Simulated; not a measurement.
Program: an electronic-structure code. Geometries: PBE0-D4/def2-TZVP. ΔE: electronic, gas phase. CBS: MP2 limit from def2 TZ/QZ plus the TZ coupled-cluster correction, frozen cores. This one scheme is used for every species. Functionals use def2-TZVPP. One conformer a species, not always the lowest.

Consider the substitution at a C–B bond: `NCBO` + `N[SiH3]` → `NCN[SiH3]` + `BO`.

CCSD(T)/CBS gives +70.7 kJ/mol.

(1) Another level gave +65.0 kJ/mol. Which?
A. r2SCAN-D4/def2-TZVPP
B. MP2/def2-TZVPP
C. SCS-MP2/def2-TZVPP
D. HF/def2-TZVPP

Largest T1 diagnostic among the species: 0.014.

Results:

(1) C. SCS-MP2/def2-TZVPP 65.0, r2SCAN-D4 74.1, MP2/def2-TZVPP 70.1, HF/def2-TZVPP 56.8 kJ/mol.

In def2-TZVPP, CCSD(T) changes the Hartree–Fock value by +12.0 kJ/mol (the triples alone add +1.0 kJ/mol) and MP2 changes it by +13.2 kJ/mol.

CCSD(T)/CBS has its own doubt, a few kJ/mol and more with outer-core shells, so smaller differences from it don't rank the levels.

Wall-clock times of runs on species here: PBE0-D4/def2-TZVP relaxation (4 runs), 3.9 to 34 s each. They ran on 2 to 4 threads of AMD EPYC 7R13 or Arm Neoverse V2 (where recorded). Some shared hosts; development build.
